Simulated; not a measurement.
All-electron atom: Cn I in [Rn] 5f14 6d10 7s2 (a chosen configuration; the ground configuration is not known). Calculated with a radial shooting solver on a logarithmic mesh with Libxc functionals: non-relativistic Kohn-Sham, SOGGA, spin-unpolarised, spherical densities, point nucleus; relativity is left out, which matters for an element this heavy.

Unscreened Slater integrals over Kohn-Sham orbitals (cm^-1). Empty in this configuration: 7p.

| integral | value |
|---|---|
| F0(7s,7s) | 58728 |
| F0(7s,6d) | 71927 |
| G2(7s,6d) | 11323 |
| F0(7s,6p) | 74121 |
| G1(7s,6p) | 3760.7 |
| F0(7s,6s) | 74606 |
| G0(7s,6s) | 2347.2 |
| F0(7s,7p) | 47767 |
| G1(7s,7p) | 28626 |
| F0(6d,6d) | 119430 |
| F2(6d,6d) | 63197 |
| F4(6d,6d) | 42298 |
| F0(6d,6p) | 133930 |
| F2(6d,6p) | 68704 |
| G1(6d,6p) | 83155 |
| G3(6d,6p) | 52155 |
| F0(6d,6s) | 137480 |
| G2(6d,6s) | 59778 |
| F0(6d,7p) | 53477 |
| F2(6d,7p) | 13156 |
| G1(6d,7p) | 4615.9 |
| G3(6d,7p) | 3727.3 |
| F0(6p,6p) | 156190 |
| F2(6p,6p) | 85782 |
| F0(6p,6s) | 162330 |
| G1(6p,6s) | 113070 |
| F0(6p,7p) | 54348 |
| F2(6p,7p) | 9230.4 |
| G0(6p,7p) | 1189.2 |
| G2(6p,7p) | 1636.0 |
| F0(6s,6s) | 169460 |
| F0(6s,7p) | 54552 |
| G1(6s,7p) | 1752.4 |
| F0(7p,7p) | 41369 |
| F2(7p,7p) | 21306 |

Run time: the calculation behind this took 0.17 s of wall time on one thread (processor not recorded).
